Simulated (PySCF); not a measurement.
Ligands exchanged one at a time, Ge F-OCH3. All species are isolated molecules in the gas phase. One relaxed conformer stands for each flexible species; it need not be the lowest. Strings in code marks are SMILES.

The S1–T1 gap (TDA) from two functionals at the same geometries (B3LYP-D3(BJ)/def2-SVP), both in PySCF: PBE-D3(BJ)/def2-TZVP and B3LYP-D3(BJ)/def2-TZVP. B3LYP has the VWN-RPA correlation part, as in Gaussian. Excitations are Tamm–Dancoff values on a coarser integration grid. The basis has no diffuse functions, so Rydberg states are missing or too high.

```json
[
 {"species": "1 of 4 F replaced by OCH3 (`[F][Ge]([F])([O]C)[F]`)", "B3LYP-D3(BJ)/def2-TZVP (eV)": "0.45"},
 {"species": "2 of 4 F replaced by OCH3", "B3LYP-D3(BJ)/def2-TZVP (eV)": "0.40"},
 {"species": "3 of 4 F replaced by OCH3", "B3LYP-D3(BJ)/def2-TZVP (eV)": "0.40"},
 {"species": "4 of 4 F replaced by OCH3", "B3LYP-D3(BJ)/def2-TZVP (eV)": "0.42"}
]
```

Question: What does PBE-D3(BJ)/def2-TZVP give for each?

Answer: 
- 1 of 4 F replaced by OCH3 (`[F][Ge]([F])([O]C)[F]`): 0.37
- 2 of 4 F replaced by OCH3: 0.32
- 3 of 4 F replaced by OCH3: 0.31
- 4 of 4 F replaced by OCH3: 0.32
Over these rows, drawn at random from the members with no instability flagged (it was tested for open shells, ions and some series alone), PBE minus B3LYP-D3(BJ): mean -0.09 eV, from -0.11 eV to -0.08 eV.
